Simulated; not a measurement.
Values are calculated unless marked as measured or tabulated.
Hg42+, 38 electrons, occupied as [Kr] 4d2.

Level of theory: Dirac Kohn-Sham, RPBE, spin-unpolarised, spherical densities, finite nucleus; open shells fill j = l - 1/2 first; Fermi nuclear charge, rms radius 5.4648 fm (a radial shooting solver on a logarithmic mesh with Libxc functionals).

Energy parts (hartree):
total: -18521.4586
kinetic: 21531.8136
electron-nucleus: -43797.6869
Hartree: 4039.5022
exchange-correlation: -295.0876

Orbitals (lengths in bohr, moments of r in powers of bohr; r(max) is where P^2 peaks; r(90%) holds 90 % of the orbital's charge):
| orbital | occ. | eigenvalue (hartree) | <1/r> | r(90%) | r(max) |
|---|---|---|---|---|---|
| 1s1/2 | 2 | -3122.630 | 97.51 | 0.0304 | 0.01022 |
| 2s1/2 | 2 | -612.7666 | 24.03 | 0.109 | 0.05936 |
| 2p1/2 | 2 | -591.0504 | 23.99 | 0.0950 | 0.04362 |
| 2p3/2 | 4 | -519.4447 | 19.42 | 0.106 | 0.05110 |
| 3s1/2 | 2 | -198.5584 | 8.927 | 0.262 | 0.1662 |
| 3p1/2 | 2 | -188.9497 | 8.837 | 0.253 | 0.1549 |
| 3p3/2 | 4 | -172.6572 | 7.653 | 0.274 | 0.1697 |
| 3d3/2 | 4 | -157.0200 | 7.536 | 0.247 | 0.1319 |
| 3d5/2 | 6 | -153.5031 | 7.268 | 0.253 | 0.1359 |
| 4s1/2 | 2 | -90.33971 | 4.213 | 0.513 | 0.3562 |
| 4p1/2 | 2 | -86.15275 | 4.138 | 0.513 | 0.3514 |
| 4p3/2 | 4 | -81.01128 | 3.740 | 0.544 | 0.3753 |
| 4d3/2 | 2 | -74.35580 | 3.619 | 0.538 | 0.3584 |
| 4d5/2 | 0 | -73.26071 | 3.530 | 0.546 | 0.3650 |
| 4f5/2 | 0 | -65.50005 | 3.333 | 0.510 | 0.2998 |
| 4f7/2 | 0 | -65.18012 | 3.301 | 0.513 | 0.3024 |
| 5s1/2 | 0 | -51.36052 | 2.401 | 0.865 | 0.6429 |
| 5p1/2 | 0 | -49.36692 | 2.359 | 0.875 | 0.6467 |
| 5p3/2 | 0 | -47.17158 | 2.186 | 0.914 | 0.6796 |
| 5d3/2 | 0 | -44.02117 | 2.120 | 0.926 | 0.6808 |
| 5d5/2 | 0 | -43.54025 | 2.081 | 0.936 | 0.6896 |

The highest occupied level is 4d3/2 at -2023.3 eV. Summed over all electrons, <r^2> = 2.201 bohr^2, which gives a Langevin (diamagnetic) susceptibility term of -1.74 x 10^-6 cm^3/mol. For comparison, the ionisation energy in NIST's Atomic Spectra Database is 2052 eV (theoretical). In exact Kohn-Sham theory the highest level is minus the ionisation energy, but local and semilocal functionals leave it too shallow, through self-interaction and a potential that decays too fast; potentials with the right tail come closer. The electron density at the nucleus is 2.329e+06 e/bohr^3.

Beside tabulated values, note that spin-unpolarised runs miss the spin-polarisation part of the exchange energy of open shells.

Timing: the calculation behind this needed 0.16 s on one thread (processor not recorded).
